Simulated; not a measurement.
Ge(CF3)2Cl2 (GeC2Cl2F6), relaxed as a singlet with RKS r2SCAN-D4/def2-SVP, starting from the GFN2-xTB geometry. Force threshold 0.03 eV/Å.

Start:

| atom | x (Å) | y (Å) | z (Å) |
| --- | --- | --- | --- |
| Ge1 | 0.3789 | 0.7048 | -0.2445 |
| C2 | 0.9180 | -0.4717 | 1.4029 |
| F3 | 2.2461 | -0.5761 | 1.4985 |
| F4 | 0.4225 | -1.7053 | 1.2965 |
| F5 | 0.4751 | 0.0478 | 2.5479 |
| C6 | -1.2721 | -0.1928 | -1.1696 |
| F7 | -2.0377 | -0.8354 | -0.2872 |
| F8 | -0.9016 | -1.0701 | -2.1018 |
| F9 | -2.0322 | 0.7296 | -1.7672 |
| Cl10 | 1.9883 | 0.7510 | -1.5982 |
| Cl11 | -0.1852 | 2.6181 | 0.4227 |

Estimate the energy that the relaxation releases and the steps that it takes.

18.3 kJ/mol, in 18 steps; 74 s on 4 threads of Arm Neoverse V2 on a shared host. The force fell under the threshold at step 8, but the optimiser went on and released 0.003 eV more. No frequencies were taken in this run, so the end may be a saddle point.

Does the start keep its bonding?

By distances, no bond broke or formed. The bond that changes most is Ge1–C2, from 2.09 to 2.00 Å (atoms count from 1).

Predict the relaxed structure.


```xyz
11

Ge    0.351    0.616   -0.234
C     0.963   -0.516    1.296
F     2.104   -0.056    1.819
F     1.164   -1.777    0.884
F     0.033   -0.534    2.261
C    -1.319   -0.107   -1.060
F    -2.282   -0.212   -0.132
F    -1.095   -1.327   -1.569
F    -1.762    0.684   -2.041
Cl    1.887    0.645   -1.717
Cl   -0.046    2.584    0.493
```
Bond lengths: 6 × C–F 1.34 Å; 2 × C–Ge 2.00 Å; 2 × Cl–Ge 2.14 Å.
